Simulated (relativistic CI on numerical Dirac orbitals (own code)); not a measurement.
**Slater and spin-orbit integrals, Cn⁹⁰⁺**

These numbers are calculated, not measured: Dirac-Coulomb-Breit CI, separate exchange-only KLI orbitals for each configuration, model QED (radiative potential, 1s self-energy scaled to tabulated hydrogen-like ionisation energies up to Z = 110 and extrapolated), unscaled Slater integrals (own radial code, finite nucleus).

Slater integrals F^k, G^k are unscaled and averaged over j, outside the closed core [Ne]; ζ comes from projecting the Hamiltonian with its Breit term on Σ l·s of the shell.

- 3s2 3p6 3d4: F^2(3d,3d) = 1.0044e+06, F^4(3d,3d) = 648600, ζ(3d) = 1.6284e+06 cm⁻¹; <r>(3d) = 0.1015, <r^2>(3d) = 0.01193 (bohr units).
- 3s2 3p5 3d5: ζ(3p) = 1.5312e+07, F^2(3d,3d) = 1.0039e+06, F^4(3d,3d) = 648230, F^2(3p,3d) = 881560, G^1(3p,3d) = 942300, G^3(3p,3d) = 623570, ζ(3d) = 1.622e+06 cm⁻¹; <r>(3p) = 0.1089, <r^2>(3p) = 0.01398, <r>(3d) = 0.1015, <r^2>(3d) = 0.01194 (bohr units).
- 3s2 3p4 3d6: F^2(3p,3p) = 856670, ζ(3p) = 1.5314e+07, F^2(3d,3d) = 1.0033e+06, F^4(3d,3d) = 647840, F^2(3p,3d) = 881340, G^1(3p,3d) = 942400, G^3(3p,3d) = 623540, ζ(3d) = 1.6156e+06 cm⁻¹; <r>(3p) = 0.1089, <r^2>(3p) = 0.01399, <r>(3d) = 0.1016, <r^2>(3d) = 0.01195 (bohr units).

Problem. Give the Racah parameters of the d shell in 3s2 3p6 3d4.

Solution. B = F²/49 − 5F⁴/441 = 13145 cm⁻¹ and C = 35F⁴/441 = 51476 cm⁻¹.

Averages of the first 10 configurations, taken without configuration mixing, which lowers the lowest level and can move excited configurations by several eV; other configurations of the list can lie among them:

```
 Configuration  Parity  States  Average energy above the lowest level (eV)
   3s2 3p6 3d4    even     210                                      1223.3
   3s2 3p5 3d5     odd    1512                                      3024.3
   3s2 3p4 3d6    even    3150                                      4839.7
    3s 3p6 3d5    even     504                                      5365.6
       3p6 3d6    even     210                                      9528.2
    3s 3p5 3d6     odd    2520                                      7163.7
3s2 3p6 3d3 4s    even     240                                      5857.4
3s2 3p6 3d3 4p     odd     720                                      6759.8
3s2 3p6 3d3 4d    even    1200                                      7473.5
3s2 3p5 3d4 4s     odd    2520                                      7644.2
```

Run time: the run behind this took 1.6 s on one thread (processor not recorded).
